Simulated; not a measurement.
All-electron atom: At XXXII in [Kr] 4d10 4f8 (the NIST ground configuration).

Calculated with a radial shooting solver on a logarithmic mesh with Libxc functionals: scalar-relativistic Kohn-Sham, exchange-only LDA, spin-polarised, spherical densities, point nucleus; open shells are filled with parallel spins first (spin-orbit coupling, left out, can overturn this in heavy ions).

Energy parts (hartree):
| part | energy |
|---|---|
| total | -22369.9550 |
| kinetic | 25636.2813 |
| electron-nucleus | -53991.5929 |
| Hartree | 6336.5211 |
| exchange | -351.1645 |

Orbitals (lengths in bohr, moments of r in powers of bohr; r(90%) holds 90 % of the orbital's charge):
orbital  occ.  eigenvalue (hartree)  r(90%)
1s down     1             -3561.766  0.0281
1s up       1             -3561.765  0.0281
2s up       1             -677.1537   0.100
2s down     1             -677.1369   0.100
2p up       3             -581.7032  0.0961
2p down     3             -581.6894  0.0961
3s up       1             -193.9039   0.243
3s down     1             -193.6167   0.243
3p up       3             -166.8059   0.251
3p down     3             -166.5112   0.251
3d up       5             -140.5310   0.236
3d down     5             -140.2994   0.235
4s up       1             -72.43682   0.503
4s down     1             -72.01724   0.503
4p up       3             -63.19438   0.536
4p down     3             -62.79680   0.537
4d up       5             -53.11495   0.559
4d down     5             -52.72356   0.560
4f up       7             -42.46014   0.556
4f down     1             -42.02445   0.559

The highest occupied level is 4f down at -1143.5 eV. For comparison, the ionisation energy in NIST's Atomic Spectra Database is 1180 eV (theoretical). In exact Kohn-Sham theory the highest level is minus the ionisation energy, but local and semilocal functionals leave it too shallow, through self-interaction and a potential that decays too fast; potentials with the right tail come closer. Spin moment in Bohr magnetons: 6.

Cost: the run behind this took 0.24 s on one thread (processor not recorded).
